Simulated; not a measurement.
Harmonic frequencies (cm⁻¹) at PBE0-D4/def2-TZVP from the program: 118, 163, 247, 266, 312, 334, 377, 496, 891, 912, 944, 987, 1093, 1167, 1200, 1329, 1390, 1407, 1472, 1487, 1492, 1501, 1594, 2980, 2983, 2992, 3048, 3048, 3082, 3084.

**Question.** Which molecule is it?
A. `C[CH2][Mg][CH3]`
B. `C[CH](C)[MgH]`
C. `C[CH2][Mg][F]`
D. `C[N](C)[MgH]`

**Answer.** B.

Wall-clock times of runs on species here: PBE0-D4/def2-TZVP vibrational analysis (4 runs), 82 s to 5.2 min each. They ran on 2 to 4 threads of various Arm Neoverse and Intel Xeon processors (where recorded). Some shared hosts; development build.
